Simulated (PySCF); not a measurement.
# Radial density of Po (polonium, neutral)

M06-2X, [Xe] 4f14 5d10 6s2 6p4, high-spin 3P determinant. All numbers are calculated (PySCF 2.14, scalar relativity through the core potential, in def2-TZVP with the def2 core potential (60 electrons) (6s5p3d2f, 50 functions)). This is the valence pseudo-density: the core potential removes the inner electrons and smooths the orbitals near the nucleus.

```json
{"r (bohr)": "0.00328", "4πr²ρ (e/bohr)": "1.053e-05", "4πr²(ρα − ρβ)": "0.0000"}
{"r (bohr)": "0.00551", "4πr²ρ (e/bohr)": "2.787e-05", "4πr²(ρα − ρβ)": "0.0000"}
{"r (bohr)": "0.00928", "4πr²ρ (e/bohr)": "6.700e-05", "4πr²(ρα − ρβ)": "0.0000"}
{"r (bohr)": "0.0156", "4πr²ρ (e/bohr)": "0.0001384", "4πr²(ρα − ρβ)": "0.0000"}
{"r (bohr)": "0.0262", "4πr²ρ (e/bohr)": "0.0002526", "4πr²(ρα − ρβ)": "0.0000"}
{"r (bohr)": "0.0441", "4πr²ρ (e/bohr)": "0.0003571", "4πr²(ρα − ρβ)": "0.0000"}
{"r (bohr)": "0.0743", "4πr²ρ (e/bohr)": "0.0004898", "4πr²(ρα − ρβ)": "0.0000"}
{"r (bohr)": "0.125", "4πr²ρ (e/bohr)": "0.001756", "4πr²(ρα − ρβ)": "0.0000"}
{"r (bohr)": "0.210", "4πr²ρ (e/bohr)": "0.02066", "4πr²(ρα − ρβ)": "0.0002"}
{"r (bohr)": "0.353", "4πr²ρ (e/bohr)": "0.5848", "4πr²(ρα − ρβ)": "0.0066"}
{"r (bohr)": "0.594", "4πr²ρ (e/bohr)": "11.57", "4πr²(ρα − ρβ)": "0.1163"}
{"r (bohr)": "1.000", "4πr²ρ (e/bohr)": "20.87", "4πr²(ρα − ρβ)": "-0.0658"}
{"r (bohr)": "1.68", "4πr²ρ (e/bohr)": "6.451", "4πr²(ρα − ρβ)": "0.6748"}
{"r (bohr)": "2.83", "4πr²ρ (e/bohr)": "2.149", "4πr²(ρα − ρβ)": "0.8069"}
{"r (bohr)": "4.76", "4πr²ρ (e/bohr)": "0.2486", "4πr²(ρα − ρβ)": "0.0859"}
{"r (bohr)": "8.00", "4πr²ρ (e/bohr)": "0.003420", "4πr²(ρα − ρβ)": "0.0005"}
```

Energies and moments cover only the electrons outside the core potential. Spin-orbit coupling is strong in this species (close to jj coupling), so the high-spin LS determinant is a model state, not a physical level.

Task: Where is the radial spin density 4πr²(ρα − ρβ) most negative, and why is it negative at all?

Result: Around r = 1.000 bohr, down to -0.0658 e/bohr: exchange with the open shell polarises the paired shells in an unrestricted calculation.

Run time: the PySCF run behind this took 1.3 s on one thread of Intel Xeon 6975P-C. The host was shared, so the time is rough. Work shared with other runs, such as the integrals, isn't counted.
